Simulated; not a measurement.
Values are calculated unless marked as measured or tabulated.
Polarisability of the einsteinium ion Es3+, [Rn] 5f10, at imaginary frequency. Code: a radial shooting solver on a logarithmic mesh with Libxc functionals. Model: non-relativistic Kohn-Sham, LB94 model potential, spin-polarised, spherical densities, point nucleus; open shells are filled with parallel spins first (spin-orbit coupling, left out, can overturn this in heavy ions); relativity is left out, which matters for an element this heavy. Response by self-consistent Sternheimer equations with the Hartree and adiabatic LDA kernel.

| w (hartree) | alpha1(iw) (bohr^3) |
|---|---|
| 0.00266 | 6.954 |
| 0.0143 | 6.953 |
| 0.0360 | 6.948 |
| 0.0697 | 6.930 |
| 0.118 | 6.887 |
| 0.186 | 6.790 |
| 0.280 | 6.595 |
| 0.413 | 6.228 |
| 0.605 | 5.597 |
| 0.892 | 4.640 |
| 1.35 | 3.428 |
| 2.12 | 2.196 |
| 3.59 | 1.178 |
| 6.94 | 0.4735 |
| 17.5 | 0.1104 |

Static values: alpha1 = 6.954 bohr^3 (1.030 angstrom^3; uncoupled 13.80). C6 = 50.26, triple-dipole C9 = 246.4 atomic units. One-pole (London) frequency 4 C6 / (3 alpha1^2) = 1.386 hartree, against 1.823 for minus the highest occupied eigenvalue.

Time and hardware: the run behind this took 2.8 s (wall time) on one thread (processor not recorded).
